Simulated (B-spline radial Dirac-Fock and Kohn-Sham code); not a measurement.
# Magnetic form factor of the 4f shell of At²⁶⁺

System: the At²⁶⁺ ion, [Kr] 4d10 4f13.

Input file task.json (cfg lists n, l and occupation; rrms is the nuclear radius in fm):

```json
{"items": [{
  "Z": 85,
  "q": 26,
  "cfg": [[1, 0, 2], [2, 0, 2], [2, 1, 6], [3, 0, 2], [3, 1, 6], [3, 2, 10], [4, 0, 2], [4, 1, 6], [4, 2, 10], [4, 3, 13]],
  "A": 210,
  "rrms": 5.5391,
  "do": ["scatter"],
  "s": [0.0, 0.05, 0.1, 0.15, 0.2, 0.25, 0.3, 0.35, 0.4, 0.45, 0.5, 0.6, 0.7, 0.8, 0.9, 1.0, 1.1, 1.2, 1.4, 1.6, 1.8, 2.0, 2.5, 3.0, 3.5, 4.0, 5.0, 6.0],
  "pz": [0, 0.1, 0.13, 0.18, 0.24, 0.32, 0.43, 0.57, 0.76, 1.0, 1.4, 1.8, 2.4, 3.3, 4.4, 5.8, 7.8, 10.0, 14.0, 19.0, 25.0],
  "hv_scatter": [1000, 8047.8, 10000, 17479.3, 30000, 100000, 200000, 1000000]
}]}
```

Run with: `python xray_run.py task.json out`

The computed values come from a B-spline atomic structure program: Dirac-Fock orbitals of the configuration average with a finite nucleus. ⟨j_K⟩ is the integral of the 4f radial density with the spherical Bessel function j_K(4πsr), s = sin θ/λ.

Hund's rules give S = 1/2, L = 3, J = 7/2 for 4f13, so g = 1.143, and the dipole approximation is F = ⟨j0⟩ + C₂⟨j2⟩ with C₂ = (2 − g)/g = 0.750.

```csv
s (Å⁻¹),⟨j0⟩,⟨j2⟩,⟨j4⟩,⟨j6⟩,F (dipole)
0,1.0000,0.0000,0.0000,0.0000,1.0000
0.05,0.9967,0.0013,0.0000,0.0000,0.9977
0.1,0.9870,0.0052,0.0000,0.0000,0.9909
0.15,0.9710,0.0115,0.0001,0.0000,0.9797
0.2,0.9491,0.0201,0.0002,0.0000,0.9642
0.25,0.9216,0.0308,0.0004,0.0000,0.9447
0.3,0.8891,0.0432,0.0008,0.0000,0.9215
0.35,0.8522,0.0571,0.0015,0.0000,0.8950
0.4,0.8115,0.0720,0.0025,0.0001,0.8655
0.45,0.7678,0.0876,0.0038,0.0001,0.8335
0.5,0.7217,0.1035,0.0055,0.0002,0.7993
0.6,0.6252,0.1350,0.0104,0.0005,0.7264
0.7,0.5274,0.1637,0.0172,0.0012,0.6502
0.8,0.4329,0.1878,0.0259,0.0023,0.5737
0.9,0.3450,0.2060,0.0361,0.0041,0.4995
1,0.2662,0.2177,0.0472,0.0065,0.4295
1.1,0.1978,0.2229,0.0588,0.0098,0.3650
1.2,0.1402,0.2224,0.0702,0.0137,0.3069
1.4,0.0553,0.2072,0.0902,0.0235,0.2107
1.6,0.0045,0.1801,0.1041,0.0347,0.1395
```

Radial moments of the shell: ⟨r²⟩ = 0.1775, ⟨r⁴⟩ = 0.05377, ⟨r⁶⟩ = 0.02508 in powers of bohr.
